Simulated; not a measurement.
Reaction (silylene formation by 1,1-elimination): `NC(F)([SiH3])[SiH3]` → `NC(F)[SiH3]` + `[SiH2]`

Gas-phase electronic energies from the program, PBE0-D4/def2-TZVP geometries. CBS: MP2 limit from def2 TZ/QZ plus the TZ coupled-cluster correction, frozen cores. This one scheme is used for every species. DFT in def2-TZVPP. B3LYP here is the variant with VWN-RPA as its local correlation; programs differ in this. One conformer a species, not always the lowest.

**Question.** Is it downhill or uphill in electronic energy at CCSD(T)/CBS, and by how much? (Estimate.)

**Answer.** The calculation gave: Uphill: ΔE = +216.8 kJ/mol.

**Question.** What do these levels give: PBE-D4, r2SCAN-D4, PBE0-D4, B3LYP-D4, ωB97X-V, B2PLYP, PBE, B3LYP, CCSD/def2-TZVPP, CCSD(T)/def2-TZVPP, HF/def2-QZVPP, SCS-MP2/def2-QZVPP? (An estimate is asked.)

**Answer.** The program gave: PBE-D4 224.4, r2SCAN-D4 238.0, PBE0-D4 228.0, B3LYP-D4 214.2, ωB97X-V 227.1, B2PLYP 208.9, PBE 213.0, B3LYP 195.8, CCSD/def2-TZVPP 202.2, CCSD(T)/def2-TZVPP 209.3, HF/def2-QZVPP 184.1, SCS-MP2/def2-QZVPP 219.8 kJ/mol.

Largest T1 diagnostic among the species: 0.014.

From PBE to PBE0 (25 % exact exchange), in def2-TZVPP and without D4, ΔE moves by +5.1 kJ/mol. In def2-TZVPP, CCSD(T) changes the Hartree–Fock value by +25.7 kJ/mol (the triples alone add +7.1 kJ/mol) and MP2 changes it by +45.2 kJ/mol. The D4 term adds +18.3 kJ/mol with B3LYP and +9.9 kJ/mol with PBE0; it sums over pairs of atoms, weighted by their polarisabilities, and B3LYP, whose exchange is more repulsive, gets the larger term.

Wall times of runs on species here (3 to 13 atoms): PBE-D4/def2-TZVPP single point (3 runs), 0.3 to 3.3 s each; r2SCAN-D4/def2-TZVPP single point (3 runs), 0.55 to 6.5 s each; PBE0-D4/def2-TZVP relaxation (3 runs), 1.3 to 31 s each; CCSD(T)/def2-TZVPP single point (3 runs), 0.35 s to 2.1 min each. They ran on 2 to 4 threads of Arm Neoverse V1 or Intel Xeon Platinum 8559C (where recorded). Some hosts were shared with other jobs. The program was a development build.
